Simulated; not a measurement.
Input:

Input:
```yaml
crystal:
  periodic: [false, false, false]
  atoms:
    - {symbol: La, position_ang: [-0.04099896, 0.07777298, 0.19243406]}
    - {symbol: F, position_ang: [-1.71585733, -1.26542807, -0.34519080]}
    - {symbol: F, position_ang: [0.10086369, 1.79595987, -1.19540200]}
    - {symbol: F, position_ang: [1.87465371, -1.02309400, 0.32184375]}
basis:
  gaussian:
    orbitals: def2-TZVPD
hamiltonian:
  xc: {name: BLYP}
total_charge: -1
magnetization: {spin_polarized: true, initial_magnetization: 1}
output: {forces: true}
```

**Question.** What final total energy does it print?

**Answer.** -331.50016 Eh (BLYP/def2-TZVPD). The basis has 163 functions.

The spin state was set by rule; other spins were not relaxed.
